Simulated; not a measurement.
Values are calculated unless marked as measured or tabulated.
Ionisation ladder of sulfur, from S to S15+. Each ion is in the ground configuration listed by NIST, and IE = E(next ion) - E(this ion), with E = 0 for the bare nucleus. Code: a radial shooting solver on a logarithmic mesh with Libxc functionals. Model: Dirac Kohn-Sham, PBE, spin-unpolarised, spherical densities, finite nucleus; open shells fill j = l - 1/2 first; Fermi nuclear charge, rms radius 3.2611 fm.

| species | configuration | IE, Delta-SCF (eV) | <r> HOMO (bohr) | IE, NIST (eV) | kind | error (eV) |
|---|---|---|---|---|---|---|
| S | [Ne] 3s2 3p4 | 11.726 | 2.08 | 10.360 | exp. | +1.366 |
| S+ | [Ne] 3s2 3p3 | 22.229 | 1.90 | 23.338 | exp. | -1.109 |
| S2+ | [Ne] 3s2 3p2 | 34.107 | 1.76 | 34.86 | semi-emp. | -0.753 |
| S3+ | [Ne] 3s2 3p1 | 46.886 | 1.66 | 47.22 | semi-emp. | -0.336 |
| S4+ | [Ne] 3s2 | 73.242 | 1.47 | 72.595 | exp. | +0.647 |
| S5+ | [Ne] 3s1 | 88.117 | 1.41 | 88.053 | exp. | +0.064 |
| S6+ | [Ne] | 282.09 | 0.436 | 280.95 | exp. | +1.1 |
| S7+ | [He] 2s2 2p5 | 332.75 | 0.420 | 328.79 | exp. | +4.0 |
| S8+ | [He] 2s2 2p4 | 386.16 | 0.406 | 379.8 | semi-emp. | +6.3 |
| S9+ | [He] 2s2 2p3 | 442.16 | 0.392 | 447.7 | semi-emp. | -5.5 |
| S10+ | [He] 2s2 2p2 | 502.41 | 0.378 | 504.6 | semi-emp. | -2.1 |
| S11+ | [He] 2s2 2p1 | 563.20 | 0.367 | 564.41 | semi-emp. | -1.2 |
| S12+ | [He] 2s2 | 653.11 | 0.412 | 652.0 | semi-emp. | +1.2 |
| S13+ | [He] 2s1 | 704.81 | 0.406 | 706.99 | theory | -2.2 |
| S14+ | [He] | 3245.6 | 0.0958 | 3223.8 | theory | +21.9 |
| S15+ | 1s1 | 3470.0 | 0.0939 | 3494.2 | theory | -24.2 |

Reference values: NIST Atomic Spectra Database (exp. = measured, semi-emp. = semi-empirical, theory = theoretical value adopted there). Errors are taken from the NIST values before rounding. The ionisation energy per charge of the ion left behind rises most, in proportion, at S14+ ([He]), from 50.343 to 216.38 eV. Against the entries that are not theoretical the mean signed error is +0.6 % and the largest +13.2 %. Spin polarisation and multiplet splitting are left out, so open shells lie too high by an amount that depends on their filling.

Beside tabulated values, note that spin-unpolarised runs miss the spin-polarisation part of the exchange energy of open shells.

Run times: 16 timed runs behind this needed 0.02 to 0.07 s of wall time each (median 0.04 s), on one thread (processor not recorded).
